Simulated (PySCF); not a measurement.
Isomers of CH9NOSi2, one GFN2-xTB conformer each. Single-point energies are computed at PBE0/pcSseg-1 (PySCF, gas phase, no added dispersion term), electronic only.

| SMILES | GFN2-xTB relative energy (kJ/mol) |
| --- | --- |
| C[Si@H](N)O[SiH3] | 25.2 |
| CN[SiH2]O[SiH3] | 0.0 |
| CO[SiH2]N[SiH3] | 94.3 |
| CO[Si@H](N)[SiH3] | 224.4 |
| CN([SiH3])[SiH2]O | 86.6 |

Conformers: `[CH3:1][Si@H:2]([NH2:3])[O:4][SiH3:5]` with C1–Si2–N3–H 55° and -166°, C1–Si2–O4–Si5 76°; `[CH3:1][NH:2][SiH2:3][O:4][SiH3:5]` with C1–N2–Si3–O4 180°, N2–Si3–O4–Si5 79°; `[CH3:1][O:2][SiH2:3][NH:4][SiH3:5]` with C1–O2–Si3–N4 -179°, O2–Si3–N4–Si5 -173°; `[CH3:1][O:2][Si@H:3]([NH2:4])[SiH3:5]` with C1–O2–Si3–N4 -59°, O2–Si3–N4–H 53° and -168°; `[CH3:1][N:2]([SiH3:3])[SiH2:4][OH:5]` with C1–N2–Si4–O5 -173°, N2–Si4–O5–H 47°.

Question: What does PBE0/pcSseg-1 give for the same structures?

Answer: 
| SMILES | PBE0/pcSseg-1 E (Eh) | PBE0/pcSseg-1 (kJ/mol) | GFN2-xTB (kJ/mol) | point group |
| --- | --- | --- | --- | --- |
| C[Si@H](N)O[SiH3] | -752.11117 | 0.0 | 25.2 | C1 |
| CN[SiH2]O[SiH3] | -752.07821 | 86.5 | 0.0 | C1 |
| CN([SiH3])[SiH2]O | -752.06175 | 129.7 | 86.6 | C1 |
| CO[SiH2]N[SiH3] | -752.05682 | 142.7 | 94.3 | – |
| CO[Si@H](N)[SiH3] | -752.03863 | 190.5 | 224.4 | C1 |

GFN2-xTB puts CN[SiH2]O[SiH3] lowest instead; measured from each level's own lowest isomer, the values differ by up to 86.5 kJ/mol (CN[SiH2]O[SiH3]: 0.0 against 86.5). As drawn, the lowest has an Si–C bond, which the highest lacks; the highest has an Si–Si bond, which the lowest lacks.

Question: Which frontier levels, dipoles and rotational constants go with these structures?

Answer: 
| SMILES | HOMO (eV, PBE0/pcSseg-1) | LUMO (eV) | dipole (D) | A, B, C (MHz) |
| --- | --- | --- | --- | --- |
| C[Si@H](N)O[SiH3] | -7.35 | 0.55 | 1.28 | 5139, 1728, 1469 |
| CN[SiH2]O[SiH3] | -6.73 | 0.41 | 1.20 | 9190, 1296, 1187 |
| CN([SiH3])[SiH2]O | -6.99 | 0.58 | 1.53 | 4248, 2301, 1580 |
| CO[SiH2]N[SiH3] | -7.28 | 0.30 | 1.18 | 14486, 1182, 1130 |
| CO[Si@H](N)[SiH3] | -7.20 | 0.24 | 2.44 | 4600, 1885, 1468 |

Timing: 5 timed runs behind this (PBE0/pcSseg-1 NMR shielding; inputs of 14 atoms) took 14 to 20 s of wall time each (median 14 s), on one thread of Arm Neoverse V1. The hosts were shared, so the times are rough.
